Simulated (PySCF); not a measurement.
A geometry optimisation on `NC[SiH2][SiH]([SiH3])[SiH3]`.

Computed with PBE0-D3(BJ)/def2-SVP geometry optimisation, gas phase (PySCF 2.14.0). Start geometry: GFN2-xTB. The input is one job of a driver script: a line of settings, then coordinates in Å.

Input:
```
{"job": {"xc": "PBE0", "basis": "def2-SVP", "d3": "d3bj", "grid": 1, "kind": "geom"}, "charge": 0, "multiplicity": 1}
N     -1.468639     0.546208    -0.986376
C     -2.113683    -0.128068     0.140568
Si    -0.991108     0.155626     1.659508
Si     1.118977    -0.056147     0.705101
Si     1.414133    -2.154200    -0.261790
Si     1.657794     1.693782    -0.732132
H     -1.917304     0.305076    -1.865433
H     -1.554921     1.551242    -0.876207
H     -2.152395    -1.193482    -0.093772
H     -3.150398     0.197714     0.296010
H     -1.327132     1.484228     2.202803
H     -1.425132    -0.777170     2.710282
H      2.078355     0.011448     1.841786
H      2.792371    -2.414808    -0.688409
H      0.582204    -2.327904    -1.454490
H      1.063619    -3.258743     0.637896
H      1.441079     1.350902    -2.138840
H      0.880557     2.912692    -0.473984
H      3.061817     2.110856    -0.629982
```

Output:
```
step   0  E = -1257.60569556  max force = 0.014418
step   1  E = -1257.61353414  max force = 0.001270
step   2  E = -1257.61381690  max force = 0.000811
step   3  E = -1257.61410614  max force = 0.001254
step   4  E = -1257.61417151  max force = 0.000830
step   5  E = -1257.61419901  max force = 0.000174
step   6  E = -1257.61420141  max force = 0.000167
optimisation converged
```

Energies in Eh; «max force» is the largest Cartesian gradient component in Eh/bohr.

Give the first gradient maximum in eV/Å.

With 1 Eh/bohr = 51.422 eV/Å, 0.741 eV/Å.

How much energy does the optimisation release, in eV?

E(step 0) − E(last step) = 0.008506 Eh, which is 0.231 eV.

Summary of the converged run: final energy -1257.61420 Eh after 6 steps; dipole 2.63 D.

Where do the atoms end?

0.173 Å rms from the input after alignment:
```
atom  x, y, z in Å
N1    -1.4357    0.7336   -1.0019
C2    -2.0334   -0.0964    0.0352
Si3   -1.0234    0.1328    1.6312
Si4    1.1821   -0.0538    0.8691
Si5    1.3574   -2.1383   -0.1887
Si6    1.5945    1.5966   -0.7467
H7    -1.7752    0.4887   -1.9297
H8    -1.6561    1.7169   -0.8582
H9    -1.9142   -1.1567   -0.2474
H10   -3.1197    0.0565    0.1991
H11   -1.2776    1.4905    2.2152
H12   -1.3962   -0.8930    2.6564
H13    2.1777    0.0210    1.9873
H14    2.7404   -2.3803   -0.7052
H15    0.4106   -2.1700   -1.3480
H16    0.9947   -3.2558    0.7395
H17    1.3992    1.0585   -2.1257
H18    0.7386    2.8067   -0.5437
H19    3.0213    2.0510   -0.6406
```

Estimate the wall time. Hardware: Arm Neoverse V2, one thread, on a shared host.

About 86 s.
Labels such as C1 count atoms from 1, the log's own numbers from 0.
